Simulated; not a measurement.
Mulliken charges of CH₆BClSi, SMILES `BC([SiH3])Cl` from B3LYP/def2-TZVPP (PBE0-D4/def2-TZVP geometry).

```json
{"atom": "B1", "x (Å)": "-0.722", "y (Å)": "1.266", "z (Å)": "-0.456", "charge (e)": "-0.148"}
{"atom": "C2", "x (Å)": "-0.640", "y (Å)": "-0.259", "z (Å)": "-0.384", "charge (e)": "-0.026"}
{"atom": "Si3", "x (Å)": "0.906", "y (Å)": "-0.648", "z (Å)": "0.677", "charge (e)": "0.232"}
{"atom": "Cl4", "x (Å)": "-0.416", "y (Å)": "-1.137", "z (Å)": "-1.928", "charge (e)": "-0.151"}
{"atom": "H5", "x (Å)": "-0.362", "y (Å)": "1.871", "z (Å)": "-1.418", "charge (e)": "0.056"}
{"atom": "H6", "x (Å)": "-1.084", "y (Å)": "1.846", "z (Å)": "0.527", "charge (e)": "0.045"}
{"atom": "H7", "x (Å)": "-1.466", "y (Å)": "-0.727", "z (Å)": "0.159", "charge (e)": "0.130"}
{"atom": "H8", "x (Å)": "1.055", "y (Å)": "-2.121", "z (Å)": "0.717", "charge (e)": "-0.038"}
{"atom": "H9", "x (Å)": "0.712", "y (Å)": "-0.115", "z (Å)": "2.051", "charge (e)": "-0.057"}
{"atom": "H10", "x (Å)": "2.101", "y (Å)": "-0.026", "z (Å)": "0.059", "charge (e)": "-0.043"}
```

By hand: the dipole of these point charges (1 e Å = 4.8032 D).

Σ q r = (-0.034, 0.022, 0.344) e Å, of length 0.346 e Å = 1.66 D.

How does the dipole of the full density compare? (Estimate.)

The calculation gave: (-0.046, 0.024, 0.313) e Å, 1.52 D; the point charges give 1.09 times that, at 3° from its direction.

Point charges leave out the atoms' own dipoles, such as those of lone pairs, and Mulliken's split depends on the basis, so the close match here is no proof of good charges.

B3LYP here is the variant with VWN-RPA as its local correlation; programs differ in this.

Wall-clock times of runs on this molecule (10 atoms): PBE0-D4/def2-TZVPP single point, 7.5 s; PBE0-D4/def2-TZVP relaxation, 69 s; PBE0-D4/def2-TZVP vibrational analysis, 4.4 min. They ran on 2 threads of Intel Xeon Platinum 8259CL. The hosts were shared, and the program was a development build.
